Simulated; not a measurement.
Computed with an electronic-structure code on PBE0-D4/def2-TZVP structures; ΔE is electronic, products minus reactants. CCSD(T)/CBS is the MP2 limit (def2-TZVPP, def2-QZVPP) plus CCSD(T) − MP2 in def2-TZVPP, frozen cores. This one scheme is used for every species. Functionals use def2-TZVPP. B3LYP here is the variant with VWN-RPA as its local correlation; programs differ in this. HSE06 is defined as in plane-wave codes. For Br outer-core shells are correlated without core-valence functions, which leaves a few kJ/mol of doubt a bond. Scalar relativity is left out up to krypton. One conformer a species, not always the lowest.

`C[SiH2]Br` + `C=S` → `S=C[SiH2]Br` + CH₄  (formal exchange of groups at the Si–C bond)

`C[SiH2]Br`:

```xyz
8

C     0.278   -0.061    0.981
Si   -0.383    0.110   -0.747
Br    1.170   -0.531   -2.211
H    -0.481    0.254    1.703
H     1.165    0.561    1.118
H     0.547   -1.098    1.191
H    -0.726    1.517   -1.067
H    -1.570   -0.752   -0.968
```

`C=S`:

Cartesian coordinates in Å:
```
C -0.042 -0.100 0.015
S 0.572 1.361 -0.201
H 0.441 -0.845 0.648
H -0.970 -0.416 -0.462
```

`S=C[SiH2]Br`:

```xyz
7

S    -1.410   -0.351   -1.874
C    -0.067   -0.523   -1.005
Si   -0.003    0.363    0.649
Br    1.926   -0.053    1.677
H     0.765   -1.128   -1.372
H    -1.105   -0.128    1.504
H    -0.106    1.821    0.421
```

CH₄:

Z-matrix (Å, degrees):
```
C
H 1 1.090
H 1 1.090 2 109.5
H 1 1.090 2 109.5 3 -120.0
H 1 1.090 2 109.5 3 120.0
```

```csv
level,ΔE (kcal/mol),difference from CCSD(T)/CBS
LDA (SPW92),-1.0,-0.6
PBE-D4,-1.4,-1.0
revPBE-D4,-1.6,-1.2
r2SCAN-D4,-0.8,-0.4
B97M-V,-0.3,0.1
B3LYP-D4,-1.1,-0.7
r2SCANh-D4,-0.5,-0.1
r2SCAN0-D4,-0.1,0.3
HSE06-D4,-0.5,-0.1
BHLYP-D4,-0.3,0.1
CAM-B3LYP-D4,-0.1,0.3
ωB97X-V,0.4,0.8
ωB97M-V,0.2,0.6
B2PLYP,-0.4,0.0
PBE-QIDH,0.0,0.4
PBE,-0.8,-0.4
revPBE,-0.7,-0.3
BLYP,-0.9,-0.5
r2SCAN,-0.7,-0.3
r2SCANh,-0.4,0.0
r2SCAN0,0.1,0.5
BHLYP,0.7,1.1
CAM-B3LYP,0.5,0.9
LC-ωPBE,1.1,1.5
RPA@PBE/def2-TZVPP,0.1,0.5
HF/def2-SVP,1.1,1.5
MP2/def2-SVP,-1.4,-1.0
CCSD/def2-SVP,-0.4,0.0
CCSD(T)/def2-SVP,-0.9,-0.5
HF/def2-TZVPP,1.7,2.1
MP2/def2-TZVPP,-0.9,-0.5
SCS-MP2/def2-TZVPP,-0.6,-0.2
CCSD/def2-TZVPP,0.4,0.8
CCSD(T)/def2-TZVPP,-0.2,0.2
HF/def2-QZVPP,1.8,2.2
MP2/def2-QZVPP,-1.0,-0.6
SCS-MP2/def2-QZVPP,-0.7,-0.3
HF/CBS(def2),1.8,2.2
MP2/CBS(def2),-1.1,-0.7
CCSD/CBS(def2),0.2,0.6
CCSD(T)/CBS,-0.4,0
```

Largest T1 diagnostic among the species: 0.016.

From PBE to PBE0 (25 % exact exchange), in def2-TZVPP and without D4, ΔE moves by +0.9 kcal/mol. In def2-TZVPP, CCSD(T) changes the Hartree–Fock value by −1.9 kcal/mol (the triples alone add −0.6 kcal/mol) and MP2 changes it by −2.6 kcal/mol.

CCSD(T)/CBS has its own doubt, a few kJ/mol and more with outer-core shells, so smaller differences from it don't rank the levels.

Wall times of runs on species here (4 to 8 atoms): revPBE-D4/def2-TZVPP single point (4 runs), 0.25 to 3.4 s each; BHLYP-D4/def2-TZVPP single point (4 runs), 0.25 to 5.5 s each; r2SCAN0-D4/def2-TZVPP single point (4 runs), 0.5 to 9 s each; wB97X-V/def2-TZVPP single point (4 runs), 0.75 to 14 s each; PBE0-D4/def2-TZVP relaxation (4 runs), 0.85 to 42 s each; PBE0-D4/def2-TZVP vibrational analysis (4 runs), 1.7 s to 3 min each. They ran on 2 threads of Arm Neoverse V1 (where recorded). Some hosts were shared, so the times are rough. The program was a development build.
